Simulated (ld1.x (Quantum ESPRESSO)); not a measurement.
**Pseudopotential generation for Fm: TM, LDA (PZ), scalar-relativistic.**

Fm, norm-conserving Troullier–Martins (Kleinman–Bylander form), made with ld1.x (Quantum ESPRESSO) 7.5 (LDA (PZ), scalar-relativistic). Core [Xe] 4f14 5d10, reference 5f12 6s2 6p6 6d0 7s1.5 7p0.5. Waves: 6p (bound): rc 2.40 bohr; 6d (bound, empty): rc 2.75 bohr; 5f (bound): rc 1.10 bohr; 6s (bound): rc 1.20 bohr. Local part: the s channel. Core correction: a·sin(br)/r model core, default radius (core density twice the valence density).

Occupied shells without a wave of their own: 7p, 7s. They enter only through the test configuration that unscreens the potential, and ld1.x also counts them in the model core charge.

Calculated quality:

- Cutoffs needed: 200 Ry and 300 Ry (the cutoffs (Ry, on a coarse ladder) from which the occupation-weighted sum of valence levels, in a spherical-Bessel basis at the reference potential, stays within 10 and 1 mRy of its value at 400 Ry)
- Ghost test: no extra level below or beside the all-electron valence levels (p, d, f, s tested) (spherical-Bessel basis up to 400 Ry, 20 bohr box)
- Largest excitation error: -790 meV (all-electron minus pseudo) for 5f12 6s2 6p6 6d0 7s0 7p0, out of 7 test configurations

ld1.x takes every shell without a wave as core, so the model core holds the 7p, 7s electrons as well and exchange and correlation see them twice. This cancels in the reference configuration, but the file is broken for other ones, and its errors say nothing about a proper core correction.

Generation and tests took about 3.1 s on one core of a shared server CPU.
